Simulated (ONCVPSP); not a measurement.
**How hard is this chromium (Cr) ONCV potential?**

```json
{
  "Element": "Cr (Z = 24)",
  "Generator": "ONCVPSP 4.0.1",
  "Type": "optimised norm-conserving Vanderbilt (ONCV)",
  "Functional": "LDA (Perdew-Zunger)",
  "Relativity": "scalar-relativistic",
  "Frozen core": "[Ne]",
  "Valence charge": "14",
  "Reference configuration": "3s2 3p6 3d5 4s1",
  "Partial waves": "3s+4s: rc 1.30 bohr, ncon 4, nbas 8, qcut 7.3 1/bohr, 2 projectors; 3p: rc 1.25 bohr, ncon 4, nbas 7, qcut 11.2 1/bohr, 1 projector; 3d: rc 1.95 bohr, ncon 4, nbas 9, qcut 8.4 1/bohr, 1 projector",
  "Local potential": "polynomial inside 0.90 bohr (lpopt 2, dvloc0 1 Ha)",
  "Core correction": "none"
}
```

**Question.** For each optimised wave give the share of its norm inside rc, the residual kinetic energy above qcut (Ha) and the cutoffs (Ha) for errors of 10, 1, 0.1 and 0.01 mHa per electron.

**Answer.**

```
wave  norm inside rc  residual KE  10 mHa  1 mHa  0.1 mHa  0.01 mHa
  3s           0.877      3.1e-04    16.6   23.3     60.7     106.8
  4s           0.029      7.6e-05     5.5   19.0     25.9      53.7
  3p           0.794      7.7e-08    20.3   26.0     30.6      40.3
  3d           0.762      3.9e-06    21.7   26.0     29.6      33.3
```

The occupied waves need 26 Ha and 61 Ha for 1 and 0.1 mHa. 1 of 4 tests not solved or not reliable.

Cost: the ONCVPSP run behind this needed 3 s on one thread (processor not recorded).
